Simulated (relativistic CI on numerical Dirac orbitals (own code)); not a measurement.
Level scheme of Fl107+

These numbers are calculated, not measured: Dirac-Coulomb-Breit CI, orbitals from a KLI potential per configuration, QED by a radiative potential, unscaled Slater integrals (own radial code, finite nucleus).

Configuration list (outside the closed core 1s2): 2s²2p³, 2s2p⁴, 2p⁵, 2s²2p²3s, 2s²2p²3p, 2s²2p²3d, 2p⁴3s, 2s2p³3s, 2p⁴3p, 2s²2p²4s, 2p⁴3d, 2s2p³3p, 2s²2p²4p, 2s²2p3s², 2s²2p²4d, 2s²2p²4f, 2s2p³3d, 2s²2p3s3p, 2s²2p3s3d, 2s²2p²5s, 2s²2p²5p, 2s²2p3p², 2s²2p²5d, 2s²2p²5f, 2s²2p²5g, 2s²2p3p3d, 2s²2p3d², 2s2p²3s², 2s2p³4s, 2s2p²3s3p, 2s2p³4p, 2s2p³4d, 2s2p³4f, 2s2p²3s3d, 2s2p²3p², 2s2p²3p3d. Levels of other configurations are missing.

The lowest level is 2s²2p³ ²P°3/2, with 50 % of that term; Hund's rules for 2s²2p³ give ⁴S° with J = 3/2, of which the calculation keeps J, while another term leads.

```
No.  Configuration  Term    J   E (eV)    %  Next component (%)  Landé g  Lifetime (s)
  1         2s²2p³   ²P°  3/2      0.0   50              28 ²D°    1.246              
  2         2s²2p³   ⁴S°  3/2  12338.9   56              44 ²D°    1.389      7.13e-14
  3         2s²2p³   ²D°  5/2  12348.5  100                        1.098      3.41e-13
  4         2s²2p³   ²P°  1/2  12468.5  100                        0.517      1.33e-13
  5          2s2p⁴    ⁴P  5/2  12953.7   67               33 ²D    1.369      2.65e-15
  6          2s2p⁴    ²S  1/2  13164.4   66               23 ⁴P    1.863      8.20e-16
  7          2s2p⁴    ²P  3/2  13168.8   55               34 ²D    1.122      4.20e-16
  8       2s²2p²3s    ⁴P  1/2  19490.7   45               33 ²S    1.943      4.10e-16
  9       2s²2p²3p   ²P°  1/2  19677.8   48              37 ⁴D°    0.606      2.82e-14
 10       2s²2p²3p   ²P°  3/2  23324.1   37              19 ⁴D°    1.294      4.73e-15
 11       2s²2p²3d    ²D  3/2  23463.8   44               31 ⁴F    0.760      6.08e-16
 12       2s²2p²3d    ²D  5/2  24173.8   38               17 ⁴D    1.164      1.13e-16
 13         2s²2p³   ²P°  3/2  24902.7   50              28 ²D°    1.241      2.29e-14
 14          2s2p⁴    ⁴P  3/2  25391.6   88                8 ²D    1.551      8.34e-16
 15          2s2p⁴    ²D  5/2  25423.9   67               33 ⁴P    1.218      8.46e-16
 16          2s2p⁴    ²D  3/2  25583.1   59               41 ²P    0.921      3.56e-16
 17          2s2p⁴    ²P  1/2  25587.6   66               34 ⁴P    1.289      3.53e-16
 18            2p⁵   ²P°  3/2  26273.6   99                        1.244      2.84e-16
 19       2s²2p²4s    ⁴P  1/2  30077.7   45               33 ²S    1.971      6.09e-16
 20       2s²2p²4p   ²P°  1/2  30151.6   48              37 ⁴D°    0.634      1.01e-15
 21       2s²2p²4p   ²P°  3/2  31640.9   37              19 ⁴D°    1.312      4.22e-15
 22       2s²2p²4d    ²D  3/2  31696.5   44               31 ⁴F    0.777      8.17e-16
 23       2s²2p²3s    ⁴P  3/2  31886.6   88                9 ²P    1.606      7.14e-16
 24       2s²2p²3s    ²D  5/2  31893.9   66               34 ⁴P    1.238      5.96e-16
 25       2s²2p²3s    ²P  1/2  31905.2   67               33 ⁴P    1.252      3.10e-16
 26       2s²2p²3s    ²D  3/2  31912.0   64               36 ²P    0.877      3.26e-16
 27       2s²2p²4d    ²D  5/2  32001.2   38               17 ⁴D    1.180      2.64e-16
 28       2s²2p²4f   ²F°  5/2  32020.3   42              28 ⁴G°    0.838      4.92e-16
 29       2s²2p²3p   ⁴P°  1/2  32060.2   50              28 ⁴D°    1.695      2.98e-14
 30       2s²2p²3p   ⁴D°  3/2  32061.5   51              24 ²D°    1.063      3.05e-14
 31       2s²2p²3p   ²F°  5/2  32064.6   51              29 ²D°    0.971      1.65e-14
 32       2s²2p²4f   ²F°  7/2  32156.6   39              17 ²G°    1.123      5.09e-16
 33       2s²2p²3p   ²P°  3/2  32196.9   43              23 ²D°    1.243      1.16e-14
 34        2s2p³3s   ⁴P°  5/2  32434.1   50              23 ⁶S°    1.509      8.11e-16
 35        2s2p³3s   ²P°  3/2  32502.2   34              22 ⁴S°    1.342      3.40e-16
 36        2s2p³3s   ²P°  1/2  32626.0   44              28 ⁴D°    0.801      2.25e-16
 37        2s2p³3p    ²D  5/2  32631.2   28               21 ⁴P    1.243      2.29e-16
 38        2s2p³3p    ⁴P  3/2  32641.3   30               18 ⁶P    1.563      5.70e-16
 39        2s2p³3s   ²P°  3/2  32658.2   42              22 ⁴S°    1.322      3.78e-16
 40        2s2p³3p    ²P  1/2  32808.4   37               29 ⁴P    1.244      1.70e-16
 41        2s2p³3p    ²D  3/2  32809.2   37               20 ⁴F    0.923      2.40e-16
 42       2s²2p²5s    ⁴P  1/2  34702.2   45               33 ²S    1.982      1.02e-15
 43       2s²2p²5p   ²P°  1/2  34738.3   48              37 ⁴D°    0.646      1.33e-15
 44       2s²2p²5p   ²P°  3/2  35482.7   37              19 ⁴D°    1.320      5.00e-15
 45       2s²2p²5d    ²D  3/2  35508.8   44               31 ⁴F    0.785      1.29e-15
```

Energies count from the lowest computed level; ° marks odd parity; lifetimes are radiative, by E1, M1, E2, M2 decay to levels of this space only.

The mean weight of the leading LS term, summed over parents, in these 45 levels is 53 %, and that of the leading jj configuration (from the same eigenvectors) 100 %, so jj coupling describes them better and the LS labels are nominal.

At this charge energies of transitions that change n are usually good to better than 1 %, and those within a shell (Δn = 0) to a few per cent.

LS names give the leading component of a level, which can be under half, so a name can repeat, a term be missing and a line seem to break the LS rules.

Time and hardware: the calculation behind this needed 4.1 s on one thread (processor not recorded).
